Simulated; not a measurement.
# Telling isomers of CH6BClGe apart by their spectra

These gas-phase data were calculated for one isomer of CH6BClGe at B3LYP/6-31G* (harmonic, unscaled wavenumbers; equilibrium rotational constants with average atomic masses):

| Item | Value |
| --- | --- |
| rotational constants | 10.3, 1.198, 1.134 GHz |
| all wavenumbers above 1500 cm⁻¹ | 3134, 3071, 2682, 2138, 2128, 2114 |

Candidates:

(1) `C[BH][GeH2][Cl]`, a singlet
(2) `B[CH2][GeH2][Cl]`, a singlet
(3) `ClB[CH2][GeH3]`, a singlet

Problem. Which structure fits?

Solution. Candidate (3). 1 mode lies between 2350 and 2900 cm⁻¹, one for each B–H bond, while (2) has 2. 3 modes lie between 1900 and 2250 cm⁻¹, one for each Ge–H bond, while (1) has 2.

The same quantities for all candidates:

```
     rotational constants (GHz)               wavenumbers above 1500 cm⁻¹  E above the lowest, B3LYP/6-31G* (kcal/mol)
(1)          4.267, 2.39, 1.577  3137, 3076, 2980, 2631, 2101, 2091, 1501                                          6.0
(2)         9.468, 1.863, 1.627        3131, 3068, 2685, 2610, 2147, 2130                                          6.4
(3)          10.3, 1.198, 1.134        3134, 3071, 2682, 2138, 2128, 2114                                          0.0
```

Each candidate is one conformer. Programs: an electronic-structure code.

Timing: 6 timed runs behind this (inputs of 10 atoms) needed 67 s to 3.9 min of wall time each (median 2.8 min), on one thread of Arm Neoverse V1. Launch command: `dft run input.yaml --threads 1 --pin off --max-ram 2610MiB --events-out events.jsonl --progress --plain --runs-dir runs`. The hosts were shared, so the times are rough. The program was a development build.
